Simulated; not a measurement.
Polarisability of the phosphorus ion P3+, [Ne] 3s2, at imaginary frequency. Calculated with a radial shooting solver on a logarithmic mesh with Libxc functionals: non-relativistic Kohn-Sham, LDA (Slater exchange, Perdew-Wang correlation), spin-polarised, spherical densities, point nucleus. Response by self-consistent Sternheimer equations with the Hartree and adiabatic LDA kernel.

w (hartree),alpha1(iw) (bohr^3),alpha2(iw) (bohr^5)
0.00266,6.485,13.60
0.0143,6.480,13.60
0.0360,6.451,13.58
0.0697,6.357,13.52
0.118,6.130,13.37
0.186,5.674,13.04
0.280,4.900,12.39
0.413,3.827,11.23
0.605,2.642,9.380
0.892,1.612,6.920
1.35,0.8886,4.328
2.12,0.4559,2.234
3.59,0.2226,0.9266
6.94,0.09639,0.2880
17.5,0.02500,0.05230

Static values: alpha1 = 6.485 bohr^3 (0.9610 angstrom^3; uncoupled 11.00), alpha2 = 13.60 bohr^5, alpha3 = 46.07 bohr^7. C6 = 16.05, C8 = 217.6, triple-dipole C9 = 76.39 atomic units. One-pole (London) frequency 4 C6 / (3 alpha1^2) = 0.509 hartree, against 1.677 for minus the highest occupied eigenvalue. The dipole shielding factor is 0.800, as the force sum rule N/Z = 0.800 demands.

Run time: the run behind this took 0.3 s of wall time on one thread (processor not recorded).
